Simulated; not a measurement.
`C[SiH](F)[GeH3]`. Charge 0, multiplicity 1.

```xyz
11

C    -0.3702    0.4200   -1.6573
Si    0.1134    0.8453    0.0858
F     1.5646    1.5409    0.0658
Ge    0.2288   -1.0771    1.4886
H    -1.3728   -0.0167   -1.6709
H    -0.3805    1.3149   -2.2844
H     0.3215   -0.3022   -2.0963
H    -0.8330    1.8415    0.6577
H    -1.1574   -1.7435    1.5700
H     1.2183   -2.1122    0.9256
H     0.6673   -0.7109    2.9155
```

(1) What are the harmonic wavenumbers in cm⁻¹ at PBE0-D4/def2-TZVP (finite differences of forces, unscaled)? (Best estimate.)

(2) Is this a minimum?

(3) Give the ideal-gas thermochemistry at 298.15 K and 1 bar (rigid rotor, harmonic oscillator; point group C1, symmetry number 1).

(4) And at 400, 500, 600, 800 and 1000 K?

## Answers

(1) The program gave: 78, 127, 153, 173, 241, 346, 440, 461, 660, 712, 761, 785, 825, 874, 882, 892, 911, 1277, 1441, 1447, 2136, 2145, 2154, 2205, 3049, 3133, 3141.

(2) Yes, all 27 modes are real.

(3) Zero-point energy 188.1 kJ/mol; H(298) − E = 210.7 kJ/mol; entropy 362.8 J/(mol·K), of which translation 170.4, rotation 115.1, vibration 77.3; G(298) − E = 102.5 kJ/mol. Modes under 100 cm⁻¹ are hindered rotations or soft bends, so the harmonic entropy is rough.

(4) 
| T (K) | H − E (kJ/mol) | S (J/mol/K) | G − E (kJ/mol) |
| --- | --- | --- | --- |
| 400 | 223.7 | 400.2 | 63.6 |
| 500 | 238.4 | 432.9 | 22.0 |
| 600 | 254.6 | 462.5 | -22.8 |
| 800 | 290.6 | 514.1 | -120.6 |
| 1000 | 330.3 | 558.2 | -228.0 |

Wall-clock times of runs on this molecule (11 atoms): PBE0-D4/def2-TZVP relaxation, 27 s; PBE0-D4/def2-TZVP vibrational analysis, 3 min. They ran on 4 threads of Intel Xeon Platinum 8259CL. The hosts were shared, and the program was a development build.
